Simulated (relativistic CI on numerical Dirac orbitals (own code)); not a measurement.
Inner-shell lines of Co I

Calculated at this level of theory: Dirac-Coulomb-Breit CI, orbitals from a KLI potential per configuration, QED by a radiative potential, unscaled Slater integrals (own radial code, finite nucleus).

Configuration list (outside the closed core 1s2 2s2 3s2 3p6): 2p6 3d7 4s2, 2p5 3d8 4s2, 2p5 3d7 4s2 5s, 2p6 3d7 4s 4p. Levels of other configurations are missing.

The table holds the strongest lines. The upper levels have an inner-shell vacancy. Auger decay, open to those above the ionisation limit, is not computed, and radiative decays to configurations outside the model are missing too. Absolute energies can be off by a few tenths of a per cent, and with unscaled integrals term splittings come out 10 to 25 % too wide, so close lines can change order. LS names give the leading component, which can be well under half, for lower levels too. Brackets number the levels in order of energy.

| E (eV) | Upper | Lower | A (s⁻¹) | gA (s⁻¹) |
| --- | --- | --- | --- | --- |
| 778.55 | 2p5 3d8 4s2 4G°_11/2 [233] | 2p6 3d7 4s2 4F_9/2 [1] | 6.23e+11 | 7.48e+12 |
| 779.36 | 2p5 3d8 4s2 4G°_9/2 [234] | 2p6 3d7 4s2 4F_9/2 [1] | 2.04e+12 | 2.04e+13 |
| 779.49 | 2p5 3d8 4s2 2F°_7/2 [235] | 2p6 3d7 4s2 4F_7/2 [2] | 1.20e+12 | 9.58e+12 |
| 780.28 | 2p5 3d8 4s2 4F°_5/2 [237] | 2p6 3d7 4s2 4F_5/2 [3] | 1.54e+12 | 9.25e+12 |
| 780.28 | 2p5 3d8 4s2 2D°_3/2 [239] | 2p6 3d7 4s2 4F_3/2 [4] | 1.35e+12 | 5.38e+12 |
| 780.35 | 2p5 3d8 4s2 4F°_5/2 [237] | 2p6 3d7 4s2 4F_7/2 [2] | 1.36e+12 | 8.14e+12 |
| 780.38 | 2p5 3d8 4s2 4F°_7/2 [238] | 2p6 3d7 4s2 4F_7/2 [2] | 1.04e+12 | 8.34e+12 |
| 780.48 | 2p5 3d8 4s2 4F°_7/2 [238] | 2p6 3d7 4s2 4F_9/2 [1] | 1.93e+12 | 1.54e+13 |
| 780.54 | 2p5 3d8 4s2 2H°_11/2 [252] | 2p6 3d7 4s2 2H_11/2 [40] | 2.22e+12 | 2.67e+13 |
| 780.60 | 2p5 3d8 4s2 2G°_9/2 [253] | 2p6 3d7 4s2 2H_11/2 [40] | 4.89e+12 | 4.89e+13 |
| 780.86 | 2p5 3d8 4s2 2G°_9/2 [240] | 2p6 3d7 4s2 4F_7/2 [2] | 3.98e+11 | 3.98e+12 |
| 780.96 | 2p5 3d8 4s2 2G°_9/2 [240] | 2p6 3d7 4s2 4F_9/2 [1] | 1.95e+12 | 1.95e+13 |
| 781.21 | 2p5 3d8 4s2 4D°_5/2 [242] | 2p6 3d7 4s2 4F_7/2 [2] | 2.31e+12 | 1.39e+13 |
| 781.22 | 2p5 3d8 4s2 2F°_7/2 [251] | 2p6 3d7 4s2 2G_9/2 [22] | 3.94e+12 | 3.15e+13 |
| 781.27 | 2p5 3d8 4s2 4D°_3/2 [243] | 2p6 3d7 4s2 4F_5/2 [3] | 3.43e+12 | 1.37e+13 |
| 781.48 | 2p5 3d8 4s2 4D°_1/2 [244] | 2p6 3d7 4s2 4F_3/2 [4] | 3.72e+12 | 7.43e+12 |
| 781.73 | 2p5 3d8 4s2 4D°_7/2 [246] | 2p6 3d7 4s2 4F_7/2 [2] | 5.41e+11 | 4.33e+12 |
| 781.73 | 2p5 3d8 4s2 2G°_7/2 [245] | 2p6 3d7 4s2 4F_9/2 [1] | 1.33e+12 | 1.06e+13 |
| 781.83 | 2p5 3d8 4s2 4D°_7/2 [246] | 2p6 3d7 4s2 4F_9/2 [1] | 2.04e+12 | 1.63e+13 |
| 781.91 | 2p5 3d8 4s2 2G°_7/2 [257] | 2p6 3d7 4s2 2H_9/2 [42] | 5.36e+12 | 4.29e+13 |
| 782.38 | 2p5 3d8 4s2 4P°_5/2 [247] | 2p6 3d7 4s2 4F_7/2 [2] | 9.86e+11 | 5.92e+12 |
| 783.61 | 2p5 3d8 4s2 2G°_9/2 [253] | 2p6 3d7 4s2 4F_9/2 [1] | 4.68e+11 | 4.68e+12 |
| 784.52 | 2p5 3d8 4s2 2D°_5/2 [256] | 2p6 3d7 4s2 4F_5/2 [3] | 6.20e+11 | 3.72e+12 |
| 784.60 | 2p5 3d8 4s2 2D°_5/2 [256] | 2p6 3d7 4s2 4F_7/2 [2] | 9.27e+11 | 5.56e+12 |
| 792.97 | 2p5 3d8 4s2 2G°_9/2 [358] | 2p6 3d7 4s2 2H_11/2 [40] | 3.25e+12 | 3.25e+13 |
| 793.84 | 2p5 3d8 4s2 4G°_5/2 [331] | 2p6 3d7 4s2 4F_3/2 [4] | 6.54e+11 | 3.93e+12 |
| 794.80 | 2p5 3d8 4s2 4G°_7/2 [346] | 2p6 3d7 4s2 4F_5/2 [3] | 7.53e+11 | 6.02e+12 |
| 794.87 | 2p5 3d8 4s2 4G°_7/2 [346] | 2p6 3d7 4s2 4F_7/2 [2] | 7.40e+11 | 5.92e+12 |
| 795.19 | 2p5 3d8 4s2 4D°_5/2 [353] | 2p6 3d7 4s2 4F_5/2 [3] | 1.26e+12 | 7.54e+12 |
| 795.76 | 2p5 3d8 4s2 4D°_7/2 [357] | 2p6 3d7 4s2 4F_7/2 [2] | 1.28e+12 | 1.02e+13 |
| 795.86 | 2p5 3d8 4s2 4D°_7/2 [357] | 2p6 3d7 4s2 4F_9/2 [1] | 9.83e+11 | 7.86e+12 |
| 795.88 | 2p5 3d8 4s2 2G°_9/2 [358] | 2p6 3d7 4s2 4F_7/2 [2] | 3.83e+11 | 3.83e+12 |
| 795.98 | 2p5 3d8 4s2 2G°_9/2 [358] | 2p6 3d7 4s2 4F_9/2 [1] | 6.93e+11 | 6.93e+12 |
| 797.53 | 2p5 3d8 4s2 2D°_3/2 [387] | 2p6 3d7 4s2 4F_3/2 [4] | 1.38e+12 | 5.50e+12 |
| 798.69 | 2p5 3d8 4s2 2D°_5/2 [396] | 2p6 3d7 4s2 4F_7/2 [2] | 7.69e+11 | 4.61e+12 |

Timing: the calculation behind this took 0.97 s of wall time on one thread (processor not recorded).
